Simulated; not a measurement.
Reactions of `FCO[SiH2][SiH3]`.

Calculated with an electronic-structure code (gas phase, PBE0-D4/def2-TZVP geometries, no zero-point term in ΔE). CBS: MP2 limit from def2 TZ/QZ plus the TZ coupled-cluster correction, frozen cores. This one scheme is used for every species. Functionals use def2-TZVPP. No spin–orbit coupling; open shells (•) take unrestricted orbitals. Elements past krypton have def2 core potentials. For Br, Ge, In outer-core shells are correlated without core-valence functions, which leaves a few kJ/mol of doubt a bond. Scalar relativity is left out up to krypton. Each species was taken in one conformer, which may not be the lowest. Close contacts that the SMILES don't draw, and that count in the energies: In···O 2.46 Å in `[SiH3][SiH2]OC[S][InH2]`.

```csv
reaction,MP2/CBS(def2) (kcal/mol),CCSD/CBS(def2) (kcal/mol),r2SCAN-D4 (kcal/mol),CCSD(T)/CBS(def2) (kcal/mol)
`FCO[SiH2][SiH3]` + `[SH][InH2]` → `[SiH3][SiH2]OC[S][InH2]` + H–F,-10.6,-4.8,-0.6,-6.9
`FCO[SiH2][SiH3]` + `O[SiH2][BH][GeH3]` → `O[SiH2]OCF` + `[SiH3][SiH2][BH][GeH3]`,-11.8,-10.8,-11.5,-11.2
`FCO[SiH2][SiH3]` + HBr → `FCO[SiH2]Br` + SiH₄,-29.9,-27.5,-25.8,-27.1
`FCO[SiH2][SiH3]` → `[O]CF`• + `[SiH2][SiH3]`•,120.2,108.8,98.5,110.7
`FCO[SiH2][SiH3]` + H₂O → `O[SiH2]OCF` + SiH₄,-29.0,-28.1,-26.9,-27.3
`FCO[SiH2][SiH3]` + `BCl` → `FCO[SiH2]BCl` + SiH₄,3.1,3.0,3.5,3.1
`FCO[SiH2][SiH3]` + H₂ → `CO[SiH2][SiH3]` + H–F,-18.6,-18.2,-13.3,-17.4
`FCO[SiH2][SiH3]` + `CF` → `FC[SiH2][SiH3]` + `OCF`,24.0,23.5,22.5,23.1
`FCO[SiH2][SiH3]` + `B1CN1` → `[SiH3]N1BC1` + `FCO[SiH3]`,-20.7,-18.9,-16.4,-18.3
`FCO[SiH2][SiH3]` + `BrC(Br)Br` → `FCO[SiH2]Br` + `[SiH3]C(Br)Br`,-47.4,-46.3,-43.4,-45.4
```

Largest T1 diagnostic: 0.021, for `[O]CF`•.

Wall times of runs on species here (2 to 15 atoms): PBE0-D4/def2-TZVPP single point (25 runs), 0.05 to 5.5 s each on 2 to 4 threads, plus one NVIDIA H100 GPU for one of the runs; CCSD(T)/def2-TZVPP single point (25 runs), 0.1 s to 5.5 min each on 2 to 4 threads, plus one NVIDIA H100 GPU for 2 of the runs. They ran on various AMD EPYC, Arm Neoverse and Intel Xeon processors (where recorded). Some hosts and some GPUs were shared, so the times are rough. The program was a development build.
